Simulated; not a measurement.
Geometry optimisation, DFT PBEsol, scalar-relativistic, plane waves, PAW.

input.yaml

```yaml
crystal:
  lattice:
    - [7.67918, 0.0, 0.0]
    - [0.0, 7.67918, 0.0]
    - [0.0, 0.0, 17.2555]
  atoms:
    - { symbol: H, position: [0.409392, 0.0, 0.0579525] }
    - { symbol: H, position: [0.090608, 0.0, 0.0579525] }
    - { symbol: H, position: [0.909392, 0.0, 0.0579525] }
    - { symbol: H, position: [0.590608, 0.0, 0.0579525] }
    - { symbol: H, position: [0.409392, 0.5, 0.0579525] }
    - { symbol: H, position: [0.090608, 0.5, 0.0579525] }
    - { symbol: H, position: [0.909392, 0.5, 0.0579525] }
    - { symbol: H, position: [0.590608, 0.5, 0.0579525] }
    - { symbol: Si, position: [0.25, 0.0, 0.1081105] }
    - { symbol: Si, position: [0.75, 0.0, 0.1081105] }
    - { symbol: Si, position: [0.25, 0.5, 0.1081105] }
    - { symbol: Si, position: [0.75, 0.5, 0.1081105] }
    - { symbol: Si, position: [0.25, 0.25, 0.186781] }
    - { symbol: Si, position: [0.75, 0.25, 0.186781] }
    - { symbol: Si, position: [0.25, 0.75, 0.186781] }
    - { symbol: Si, position: [0.75, 0.75, 0.186781] }
    - { symbol: Si, position: [0.0, 0.25, 0.2654516] }
    - { symbol: Si, position: [0.5, 0.25, 0.2654516] }
    - { symbol: Si, position: [0.0, 0.75, 0.2654516] }
    - { symbol: Si, position: [0.5, 0.75, 0.2654516] }
    - { symbol: Si, position: [0.0, 0.0, 0.3441222] }
    - { symbol: Si, position: [0.5, 0.0, 0.3441222] }
    - { symbol: Si, position: [0.0, 0.5, 0.3441222] }
    - { symbol: Si, position: [0.5, 0.5, 0.3441222] }
    - { symbol: Si, position: [0.25, 0.0969069, 0.4204746] }
    - { symbol: Si, position: [0.75, 0.0969069, 0.4204746] }
    - { symbol: Si, position: [0.25, 0.4030931, 0.3996117] }
    - { symbol: Si, position: [0.75, 0.4030931, 0.3996117] }
    - { symbol: Co, position: [0.0802288, 0.8594628, 0.4755295], spin: 1.0 }
magnetization:
  spin_polarized: true
basis:
  ecutwfc: 420.0
kpoints:
  mp_grid: { grid: [2, 2, 1] }
hamiltonian:
  xc: pbesol
  pseudopotentials: { kind: paw, paw: { folder: soft_1 } }
scf:
  occupations: { method: gaussian, width: 0.05 }
  lower_state_search: "off"
relax:
  f_tol: 0.03
  max_steps: 60
  adjacent_minimum: "off"
  constraints: [{ sites: [0, 1, 2, 3, 4, 5, 6, 7, 8, 9, 10, 11] }]
```

Command:

```bash
$ dft run input.yaml --threads 4 --pin off --max-ram 10240MiB --backend cpu --events-out ev --progress --plain --runs-dir out
```

Task: Where does it end, and by what steps?

Result: The run converged. The force dipped under the threshold on the way, but the program's further checks kept it going. Limits of this set-up: coarse k mesh, thin slab, slab without dipole correction, PAW files made for another functional, a typed lattice constant that wasn't relaxed here. After 16 steps the energy has fallen by 2.043 eV; Co29 moved furthest, 1.22 Å. Joined: Si26–Co29 (3.26 → 2.17 Å).

```tsv
step	energy less start (eV)	largest force component (eV/Å)	accepted
0	0.0000	1.728	yes
1	-0.7380	1.672	yes
2	-1.2039	0.948	yes
3	-1.5452	0.864	yes
4	-1.8252	0.579	yes
5	-1.9446	0.352	yes
6	-1.9915	0.318	yes
7	-2.0201	0.144	yes
8	-2.0265	0.183	yes
9	-2.0356	0.061	yes
10	-2.0366	0.090	yes
11	-2.0379	0.042	yes
12	-2.0389	0.044	yes
13	-2.0412	0.058	yes
14	-2.0422	0.028	yes
15	-2.0422	0.029	yes
16	-2.0428	0.015	yes
```

```xyz
29
Lattice="7.6792 0.0000 0.0000 0.0000 7.6792 0.0000 0.0000 0.0000 17.2555" Properties=species:S:1:pos:R:3
H 3.144 0.000 1.000
H 0.696 0.000 1.000
H 6.983 0.000 1.000
H 4.535 0.000 1.000
H 3.144 3.840 1.000
H 0.696 3.840 1.000
H 6.983 3.840 1.000
H 4.535 3.840 1.000
Si 1.920 0.000 1.866
Si 5.759 0.000 1.866
Si 1.920 3.840 1.866
Si 5.759 3.840 1.866
Si 1.924 1.922 3.164
Si 5.755 1.923 3.164
Si 1.926 5.757 3.251
Si 5.753 5.758 3.250
Si 0.000 1.909 4.478
Si 3.840 1.879 4.488
Si 0.000 5.772 4.626
Si 3.840 5.810 4.652
Si 0.000 0.073 5.885
Si 3.841 0.088 5.998
Si 0.000 3.802 5.947
Si 3.841 3.808 5.896
Si 1.952 0.588 7.327
Si 5.727 0.586 7.330
Si 1.935 2.814 6.716
Si 5.745 2.813 6.719
Co 0.001 7.645 8.057
```

Whether the end is a true minimum wasn't checked by a vibrational analysis.

Time of the run: 3.3 min on 4 threads of Arm Neoverse V2 (shared host), peak memory 2.2 GiB.
